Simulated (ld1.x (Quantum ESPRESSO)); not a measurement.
## germanium (Ge) TM: all-electron and pseudo phase curves

ld1.x (Quantum ESPRESSO) 7.5 input, shortened:

```
&input
   title='Ge', zed=32., rel=1, dft='PBE', iswitch=3,
   config='[Ar] 3d10 4s1 4p3 4f-2'
 /
 &inputp
   pseudotype=2, tm=.true., lloc=-1, rcloc=1.55,
   nlcc=.true., rcore=0.70
 /
4
4S  1  0   1.00   0.00  1.55  1.55  0.0
4P  2  1   3.00   0.00  1.80  1.80  0.0
3D  3  2  10.00   0.00  0.80  0.80  0.0
4F  4  3  -2.00   0.15  2.00  2.00  0.0
 &test
   configts(1)='3d10 4s1 4p3'
 /
```

The phase is arctan(r·u′/u) with u = r·R(r), unwrapped; energies in Ry, scanned from -4 to 5 Ry. A pole is an energy at which the radial function vanishes at the test radius. The pseudo phase is shifted by a multiple of π to meet the all-electron one at the reference energy, and phase errors are pseudo minus all-electron; the curves can meet again beyond the range given. Levels narrower than the energy grid can be missing from the lists of poles.

Question: For each channel, where are the poles, and over which energies does the pseudopotential scatter like the atom?

Answer:

```
channel  radius (bohr)  reference energy (Ry)  poles, all-electron  poles, pseudo  unbroken range about the reference energy with phases within 0.05 rad  phase error 1 Ry above the reference energy (rad)
      s           2.21                  -0.93                 0.98     0.75, 2.23                                                              below 1.0                                             -0.010
      p           2.21                  -0.34                 2.37           2.15                                                              below 3.1                                             -0.008
      d           2.21                  -2.28          -2.23, 4.78          -2.23                                                              below 0.9                                             +0.002
      f           2.21                   0.15                 none           none                                                        the whole range                                             +0.000
```

Phases in the s channel:

| E (Ry) | all-electron | pseudo |
| --- | --- | --- |
| -4.00 | 1.275 | 1.274 |
| -3.76 | 1.258 | 1.256 |
| -3.52 | 1.238 | 1.236 |
| -3.28 | 1.214 | 1.212 |
| -3.04 | 1.185 | 1.182 |
| -2.80 | 1.147 | 1.144 |
| -2.56 | 1.098 | 1.095 |
| -2.32 | 1.032 | 1.028 |
| -2.08 | 0.936 | 0.931 |
| -1.84 | 0.788 | 0.783 |
| -1.60 | 0.547 | 0.541 |
| -1.36 | 0.152 | 0.147 |
| -1.12 | -0.365 | -0.366 |
| -0.88 | -0.798 | -0.798 |
| -0.64 | -1.070 | -1.071 |
| -0.40 | -1.235 | -1.238 |
| -0.16 | -1.341 | -1.348 |
| 0.08 | -1.415 | -1.425 |
| 0.32 | -1.470 | -1.485 |
| 0.56 | -1.513 | -1.534 |
| 0.80 | -1.548 | -1.581 |
| 1.04 | -1.577 | -1.631 |
| 1.28 | -1.603 | -1.709 |
| 1.52 | -1.626 | -1.993 |
| 1.76 | -1.648 | -4.403 |
| 2.00 | -1.668 | -4.648 |
| 2.24 | -1.689 | -4.715 |
| 2.48 | -1.709 | -4.753 |
| 2.72 | -1.730 | -4.782 |
| 2.96 | -1.753 | -4.806 |
| 3.20 | -1.777 | -4.828 |
| 3.44 | -1.805 | -4.850 |
| 3.68 | -1.836 | -4.872 |
| 3.92 | -1.873 | -4.896 |
| 4.16 | -1.917 | -4.922 |
| 4.40 | -1.972 | -4.950 |
| 4.64 | -2.044 | -4.984 |
| 4.88 | -2.142 | -5.023 |

Timing: the calculation behind this took 1.3 s (wall time) on one thread (processor not recorded).
